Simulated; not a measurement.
Isoelectronic series with 43 electrons, all held in the configuration [Kr] 4d7, which need not be the ground one along the series. Method: scalar-relativistic Kohn-Sham, r2SCAN, spin-polarised, spherical densities, finite nucleus; open shells are filled with parallel spins first (spin-orbit coupling, left out, can overturn this in heavy ions); meta-GGA in the generalised Kohn-Sham scheme; Fermi nuclear charge, rms radius of each element as measured or else 0.836 A^(1/3) + 0.57 fm; computed with a radial shooting solver on a logarithmic mesh with Libxc functionals. Total energies (hartree) and orbital eigenvalues (eV) (* marks an orbital that is empty in some or all of the ions):

ion    E (hartree)     5p up*   5s down*     5s up*    4d down      4d up
Ag4+   -5312.41718   -33.2338   -40.8892   -42.5360   -58.1729   -61.6666
Cs12+   -7741.2801  -167.0294  -186.5675  -189.2279  -276.3913  -281.7696
Eu20+  -10689.2337  -378.7985  -413.2846  -416.9481  -612.3741  -619.5002
Lu28+  -14185.4806  -666.4103  -721.0953  -725.7677  -1061.944  -1070.788
Au36+  -18269.1992  -1030.464  -1113.450  -1119.145  -1624.524  -1635.085
Fr44+  -22991.7135  -1472.566  -1595.976  -1602.715  -2300.635  -2312.922
Am52+  -28422.6668  -1994.977  -2176.795  -2184.610  -3091.339  -3105.374
Lr60+  -34659.4855  -2600.518  -2867.521  -2876.450  -3998.057  -4013.873
Rg68+  -41838.0096  -3292.577  -3684.627  -3694.723  -5022.491  -5040.140

Time and hardware: 9 timed runs behind this took 0.17 to 0.18 s of wall time each (median 0.17 s), on one thread (processor not recorded).
